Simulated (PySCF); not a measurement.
Compound: C₆H₁₂GaP.
Geometry (PBE0-D3(BJ)/def2-SVP, Å), atoms numbered from 1 in this order:
```
atom  x, y, z in Å
C1     2.6786    0.8024    0.4420
C2     1.9599    0.0561   -0.4001
C3     1.1919   -1.1635   -0.0119
P4    -0.6396   -0.8679   -0.1786
Ga5   -1.6563   -1.1061   -2.4303
C6    -1.3957   -0.8399    1.4512
C7    -1.1210    0.3770    1.0371
C8    -1.1957    1.8216    1.3076
H9     3.2041    1.6971    0.0991
H10    2.7790    0.5373    1.4997
H11    1.8861    0.3531   -1.4536
H12    1.4248   -2.0105   -0.6800
H13    1.4024   -1.4676    1.0249
H14   -1.7043   -2.6790   -2.5700
H15   -0.4783   -0.3559   -3.1856
H16   -3.0010   -0.3151   -2.1864
H17   -1.8404   -1.4281    2.2537
H18   -0.1901    2.2655    1.2633
H19   -1.7986    2.3111    0.5267
H20   -1.6433    2.0264    2.2905
```

Level: PBE0/pcSseg-1 in PySCF, non-relativistic, on one gas-phase PBE0-D3(BJ)/def2-SVP geometry that isn't relaxed in the solvent. The solvent is an IEF-PCM continuum (cavity from Bondi-type radii × 1.2). Specific hydrogen bonds and non-electrostatic terms are outside this model. Spin–orbit coupling is left out although an atom past zinc is present.

Gas phase at PBE0/pcSseg-1: HOMO -7.23 eV, LUMO -0.81 eV, dipole 5.77 D.

Task: What does the continuum do to the energy, the frontier levels and the dipole at PBE0/pcSseg-1 in benzene and dichloromethane?

Result: 
| solvent | ε | E(solvent) − E(gas) (kcal/mol) | polarisation term (kcal/mol) | distortion of the solute (kcal/mol) | HOMO (eV) | LUMO (eV) | dipole (D) |
| --- | --- | --- | --- | --- | --- | --- | --- |
| benzene | 2.271 | -3.55 | -3.86 | 0.31 | -7.12 | -0.62 | 6.53 |
| dichloromethane | 8.93 | -6.52 | -7.58 | 1.06 | -7.05 | -0.49 | 7.19 |

The first energy column is the sum of the next two and covers electrostatics alone. From benzene to dichloromethane the lowering changes by a factor 1.84, Onsager's factor (ε − 1)/(2ε + 1) by 1.83 and ε itself by 3.9.

Task: Which radius a makes the point-dipole formula ΔE = −[(ε − 1)/(2ε + 1)]·μ²/a³ give the value in dichloromethane, with the gas-phase dipole?

Result: μ = 2.271 au and |ΔE| = 0.01038 Eh give a = 3.14 Å; the farthest nucleus lies 4.09 Å from the centroid of the nuclei, so such a sphere wouldn't even hold the nuclei. The formula assumes a rigid point dipole at the centre of a sphere.

Task: Give the dipole vector in the frame of the coordinates (D, pointing from negative to positive charge), gas and dichloromethane.

Result: Gas (1.80, 1.68, 5.22), solvent (2.21, 1.93, 6.57). Its length changes by +25 % and its direction by 1°.

Task: Which Hirshfeld charges (PBE0/pcSseg-1) respond most in benzene (means over atoms taken as equivalent)?

Result: 
```csv
atoms,environment,gas (e),solvent (e),change
H14/H15/H16,hydrogen on gallium,-0.162,-0.170,-0.008
H17,vinylic hydrogen,+0.080,+0.087,+0.007
C6,alkene CH carbon,-0.076,-0.071,+0.005
Ga5,gallium bonded to P and 3 H,+0.161,+0.157,-0.004
H13,methylene hydrogen,+0.046,+0.050,+0.004
H10,vinylic hydrogen,+0.044,+0.046,+0.002
H18/H19/H20,methyl hydrogen,+0.060,+0.062,+0.002
C7,fully substituted alkene carbon,+0.001,+0.003,+0.002
```

Task: Which Mayer bond orders change most in benzene?

Result: 
```tsv
bond	length (Å)	gas	solvent	change
P4–Ga5	2.482	0.354	0.384	+0.030
C6–C7	1.314	1.610	1.600	-0.010
Ga5–H14	1.580	0.934	0.927	-0.007
P4–C6	1.797	0.977	0.983	+0.006
C7–P4	1.805	0.904	0.910	+0.006
Ga5–H16	1.579	0.929	0.923	-0.006
Ga5–H15	1.588	0.914	0.911	-0.003
C2–C3	1.493	1.025	1.023	-0.002
```

Timing: 3 timed runs behind this (PBE0/pcSseg-1 NMR shielding; inputs of 20 atoms) needed 43 to 54 s of wall time each, on one thread of Arm Neoverse V2. The hosts were shared with other jobs, which can slow a run.
